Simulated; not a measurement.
The numbers below are computed, except where a source is named.
Question: These are the eigenvalues of the occupied orbitals of an atom or ion with whole-number occupations (hartree). Code: a radial shooting solver on a logarithmic mesh with Libxc functionals. Model: scalar-relativistic Kohn-Sham, PBE, spin-unpolarised, spherical densities, point nucleus.

1s: -4154.953
2s: -773.8226
2p: -644.8758
3s: -194.8137
3p: -158.9362
3d: -127.3942
4s: -49.46643
4p: -37.74816
4d: -25.80845
4f: -13.08757
5s: -11.09453
5p: -7.50308
5d: -3.68877
6s: -1.94675
6p: -1.08641
7s: -0.35795
5f: -0.34958

Which element is it, and in what charge state? The configuration may be excited.

Answer: Z = 91, protactinium, charge +1: Pa+ in [Rn] 5f2 7s2. The list shows which subshells hold electrons but not how many an open one holds; the 1s level, -4155 hartree, gives Z - s = 91.2 by -(Z - s)^2/2, which with screening and relativity narrows Z to a few neighbours, and the depths of the outer levels then fix element, charge and occupations together.

The calculation behind this took 0.21 s on one thread (processor not recorded).
